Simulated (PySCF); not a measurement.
B(F)2(OH)(HOMe) (CH5BF2O2), SMILES CO.OB(F)F (of its parts, which are bonded in the computed structure), neutral, multiplicity 1. Atoms are numbered in the order given.

```xyz
11

B      0.1528     0.3073     0.6341
F     -0.1362     1.4923     0.0278
F      1.4441     0.1476     1.0525
O     -0.8845    -0.2996     1.3165
H     -0.5462    -1.0210     1.8732
C     -0.8419    -0.7051    -1.7723
O      0.3122    -0.7663    -0.9212
H     -1.0122     0.3219    -2.1547
H     -1.6971    -0.9930    -1.1342
H     -0.7429    -1.4236    -2.6110
H      1.0940    -0.4218    -1.3958
```

Geometry optimised at PBE-D3(BJ)/def2-SVP. The structure was generated by enumeration; whether it is a known compound was not checked. Other conformers were not sampled.

Method: PySCF with r2SCAN/def2-TZVP.

Atomic charges (e):

| atom | IAO | Löwdin | meta-Löwdin |
|---|---|---|---|
| B1 | 0.79 | -1.28 | 0.72 |
| F2 | -0.38 | 0.26 | -0.36 |
| F3 | -0.39 | 0.25 | -0.36 |
| O4 | -0.61 | 0.14 | -0.57 |
| H5 | 0.37 | 0.22 | 0.35 |
| C6 | -0.21 | -0.32 | -0.13 |
| O7 | -0.42 | 0.17 | -0.40 |
| H8 | 0.15 | 0.12 | 0.12 |
| H9 | 0.18 | 0.13 | 0.15 |
| H10 | 0.15 | 0.11 | 0.12 |
| H11 | 0.38 | 0.21 | 0.36 |

Löwdin charges and Löwdin-basis Wiberg orders depend strongly on the basis set: the negative B and positive F and O here do not reflect the bond polarity, and Wiberg values near 2 do not mean double bonds.

Computed Mayer and Wiberg (Löwdin basis) orders of the bonds:
| bond | Mayer | Wiberg |
|---|---|---|
| B1–F2 | 1.08 | 1.95 |
| B1–F3 | 1.08 | 1.95 |
| B1–O4 | 1.28 | 1.93 |
| B1–O7 (dative) | 0.40 | 0.65 |
| O4–H5 | 0.88 | 0.95 |
| C6–O7 | 0.90 | 1.46 |
| C6–H8 | 0.97 | 0.94 |
| C6–H9 | 0.97 | 0.93 |
| C6–H10 | 0.96 | 0.94 |
| O7–H11 | 0.87 | 0.96 |
